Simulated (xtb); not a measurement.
F₆Se, charge -1, doublet, at a GFN2-xTB geometry (a state made from the parent by changing its charge; the spin is typed, not shown lowest), atoms displaced at random by about 0.06 Å a coordinate; GFN2-xTB in xtb 6.7.1.

A correct input:

xtb was given this input:
```
$ xtb mol.xyz --gfn 2 --chrg -1 --uhf 1 --opt --json

# file mol.xyz
7

F      1.13205187    -1.76464031    -0.26181803
Se     0.08850802     0.09416482    -0.05044828
F      1.42357253     1.57056781    -0.16720665
F     -1.27742765    -1.09202279     0.37841119
F     -1.18894028     0.10119744    -1.62818462
F      0.62847610    -0.08021808     1.55937238
F     -1.07932119     1.34941177     0.50835798
```

It converges to -31.85672 Eh.

Edit:
```diff
-$ xtb mol.xyz --gfn 2 --chrg -1 --uhf 1 --opt --json
+$ xtb mol.xyz --gfn 3 --chrg -1 --uhf 1 --opt --json
```

Q: What happens when this is run?

A: --gfn 3 names no method. The program accepts it and gives the same energy as the correct input, -31.85672 Eh, so here the slip does no harm.

Edit:
```diff
-$ xtb mol.xyz --gfn 2 --chrg -1 --uhf 1 --opt --json
+$ xtb mol.xyz --gfn 2 --chrg -1 --uhf 1 --opt --alpb acettone --json
```

Q: Predict the outcome of the edited job.

A: The solvent name is misspelt. The program stops before any SCF cycle: `-1- solv_model_loadInternalParam: solvent: 'acettone' is not parametrized`.

Edit:
```diff
-$ xtb mol.xyz --gfn 2 --chrg -1 --uhf 1 --opt --json
+$ xtb mol.xyz --gfn 2 --chrg -1 --uhf 1 --opt --solvent --json
```

Q: What happens when this is run?

A: An option is misspelt. The program ignores the option; the run is otherwise unchanged.
